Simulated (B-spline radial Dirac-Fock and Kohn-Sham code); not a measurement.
## Two-hole binding energies of Mt

System: the free meitnerium atom, [Rn] 5f14 6d7 7s2 (predicted ground configuration).

Input of the calculation (task.json; shells as n, l, electrons):

```json
{"items": [{
  "Z": 109,
  "q": 0,
  "cfg": [[1, 0, 2], [2, 0, 2], [2, 1, 6], [3, 0, 2], [3, 1, 6], [3, 2, 10], [4, 0, 2], [4, 1, 6], [4, 2, 10], [4, 3, 14], [5, 0, 2], [5, 1, 6], [5, 2, 10], [5, 3, 14], [6, 0, 2], [6, 1, 6], [6, 2, 7], [7, 0, 2]],
  "A": 277,
  "rrms": 6.0196,
  "do": ["binding", "quiet", "double"]
}]}
```

Run with: `python xray_run.py task.json out`

The computed values come from a radial atomic solver: Dirac-Fock (average of configuration) total-energy differences with a finite nucleus, the Breit interaction including its frequency dependence, and self-energy and vacuum-polarisation corrections. U is the two-hole binding energy less the two single-hole energies, the effective repulsion of the holes after relaxation. Each two-hole energy is an average over J within one jj subconfiguration.

| holes | E(a) (eV) | E(b) (eV) | E(ab) (eV) | U (eV) |
| --- | --- | --- | --- | --- |
| 1s⁻² | 177312.5 | 177312.5 | 357583.2 | 2958.2 |
| 1s⁻¹ 2p3/2⁻¹ | 177312.5 | 25541.0 | 203410.5 | 557.0 |
| 2s⁻² | 35782.2 | 35782.2 | 72013.5 | 449.1 |
| 2s⁻¹ 2p1/2⁻¹ | 35782.2 | 34716.7 | 70941.6 | 442.7 |
| 2p1/2⁻² | 34716.7 | 34716.7 | 70079.1 | 645.6 |
| 2s⁻¹ 2p3/2⁻¹ | 35782.2 | 25541.0 | 61680.0 | 356.8 |
| 2p1/2⁻¹ 2p3/2⁻¹ | 34716.7 | 25541.0 | 60695.2 | 437.5 |
| 2p3/2⁻² | 25541.0 | 25541.0 | 51467.7 | 385.8 |
| 2s⁻¹ 3p3/2⁻¹ | 35782.2 | 6879.4 | 42870.5 | 208.9 |
| 2s⁻¹ 3d5/2⁻¹ | 35782.2 | 5733.4 | ? | ? |
| 2p3/2⁻¹ 3p1/2⁻¹ | 25541.0 | 9098.6 | 34828.6 | 189.0 |
| 4f5/2⁻² | 909.7 | 909.7 | 1865.9 | 46.5 |
| 5p1/2⁻¹ 5p3/2⁻¹ | 594.6 | 421.5 | 1038.6 | 22.5 |
| 5p3/2⁻² | 421.5 | 421.5 | 864.9 | 21.9 |

Task: Give the missing two-hole energy and U.

Result: E(ab) = 41711.5 eV and U = 195.9 eV.
